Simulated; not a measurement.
The structure below was handed to an optimiser as a first guess. Ga2F4, start arrangement: two intended bridges, folded.

```xyz
6

Ga    -0.1850    -0.2424    -1.2200
Ga    -0.1850    -0.2424     1.2200
F     -0.1850    -0.2424    -3.0100
F     -0.1850    -0.2424     3.0100
F      1.3147    -0.2424     0.0000
F     -0.5749     1.2122     0.0000
```
Charge 0, spin multiplicity 1.

### Question
Does this structure survive relaxation with PBE-D3(BJ)/def2-TZVP, restricted, and what comes out?

### Answer
After 6 energy evaluations the energy has fallen by 0.426 eV and the network of the start is kept, and the end is three-dimensional, 7 bonds (2 F with 1 neighbour, 2 F with 2 neighbours, 2 Ga with 4 neighbours). The end point (C2v): first-order saddle, 95i cm⁻¹. The lowest imaginary mode moves mainly F6, F5, F4, F3, Ga1. The symmetry of the start probably held the run here.
Pushed off the saddle, the structure relaxes by a further 0.53 eV and now the atoms rearrange to a network that is three-dimensional, 5 bonds (4 F with 1 neighbour, 1 Ga with 2 neighbours, 1 Ga with 4 neighbours). No longer counted as bonds: Ga1–F5 (2.02 → 3.38 Å), Ga1–F6 (2.02 → 3.38 Å). The end point (C3v): minimum.

Final geometry:
Bond lengths (Å): Ga1–Ga2 2.666, Ga1–F3 1.765, Ga2–F4 1.769, Ga2–F5 1.769, Ga2–F6 1.769; angles (°): Ga2–Ga1–F3 179.9, Ga1–Ga2–F4 97.3, Ga1–Ga2–F5 97.2, Ga1–Ga2–F6 97.2, F4–Ga2–F5 118.4, F4–Ga2–F6 118.4, F5–Ga2–F6 118.4.

Another start of this set ends 0.128 eV lower at this level ([F][Ga]([F])[Ga]([F])[F]; D2d). Bonds are judged by distance (1.2 times the sum of covalent radii, 1.32 for bridging hydrogen, 1.5 where pieces are held stiffly; atoms across a flat four-ring of two O, N, S or halogen bridges, and doubly bridged s-block atoms, are not joined).
